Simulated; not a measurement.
The same ligand exchange along the group Cl, Br, I.

Calculated with an electronic-structure code (gas phase, PBE0-D4/def2-TZVP geometries, no zero-point term in ΔE). CBS: MP2 limit from def2 TZ/QZ plus the TZ coupled-cluster correction, frozen cores. This one scheme is used for every species. DFT in def2-TZVPP. def2 core potentials past Kr. For Br, Ge, I outer-core shells are correlated without core-valence functions, which leaves a few kJ/mol of doubt a bond. Scalar relativity is left out up to krypton. Each species was taken in one conformer, which may not be the lowest.

| reaction | revPBE-D4 (kcal/mol) | B97M-V (kcal/mol) | CCSD(T)/CBS(def2) (kcal/mol) |
| --- | --- | --- | --- |
| `C=C[SiH2]Cl` + `[SH][GeH3]` → `C=C[SiH2][S][GeH3]` + HCl | 5.1 | 7.5 | 6.5 |
| `C=C[SiH2]Br` + `[SH][GeH3]` → `C=C[SiH2][S][GeH3]` + HBr | 4.6 | 6.0 | 6.4 |
| `C=C[SiH2]I` + `[SH][GeH3]` → `C=C[SiH2][S][GeH3]` + HI | 3.2 | 3.1 | 4.9 |

Largest T1 diagnostic: 0.012, for `C=C[SiH2][S][GeH3]`.

Wall times of runs on species here: PBE0-D4/def2-TZVP vibrational analysis (8 runs), 1.5 s to 2.8 min each. They ran on 2 to 4 threads of AMD EPYC 7R13 or Intel Xeon at 2.6 GHz (where recorded), plus one NVIDIA H100 GPU for one of the runs. Some shared hosts and GPUs; development build.
